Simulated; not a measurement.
Results of a calculation; reference values are marked as such.
Ionisation ladder of tungsten, from W XV to W XVII. Each ion is in the ground configuration listed by NIST, and IE = E(next ion) - E(this ion). Code: a radial shooting solver on a logarithmic mesh with Libxc functionals. Model: scalar-relativistic Kohn-Sham, PBE, spin-unpolarised, spherical densities, finite nucleus; Fermi nuclear charge, rms radius 5.3658 fm.

[
 {"species": "W XV", "configuration": "[Kr] 4d10 4f12 5s2", "E (hartree)": "-16074.1947", "IE, Delta-SCF (eV)": "329.23", "<r> HOMO (bohr)": "0.543", "IE, NIST (eV)": "325", "kind": "semi-emp.", "error (eV)": "+3.9"},
 {"species": "W XVI", "configuration": "[Kr] 4d10 4f11 5s2", "E (hartree)": "-16062.0958", "IE, Delta-SCF (eV)": "367.04", "<r> HOMO (bohr)": "0.531", "IE, NIST (eV)": "362", "kind": "semi-emp.", "error (eV)": "+5.1"},
 {"species": "W XVII", "configuration": "[Kr] 4d10 4f11 5s1", "E (hartree)": "-16048.6075", "IE, Delta-SCF (eV)": "391.30", "<r> HOMO (bohr)": "0.527", "IE, NIST (eV)": "388", "kind": "semi-emp.", "error (eV)": "+3.4"}
]

Reference values: NIST Atomic Spectra Database (exp. = measured, semi-emp. = semi-empirical, theory = theoretical value adopted there). Errors are taken from the NIST values before rounding. The ionisation energy per charge of the ion left behind rises most, in proportion, at W XVI ([Kr] 4d10 4f11 5s2), from 21.949 to 22.940 eV. Against the entries that are not theoretical the mean signed error is +1.2 % and the largest +1.4 %. Spin polarisation and multiplet splitting are left out, so open shells lie too high by an amount that depends on their filling. Spin-orbit splitting is averaged out at the scalar-relativistic level.

Beside tabulated values, note that spin-unpolarised runs miss the spin-polarisation part of the exchange energy of open shells.

Cost: 4 timed runs behind this took 0.09 to 2.7 s of wall time each, on one thread (processor not recorded).
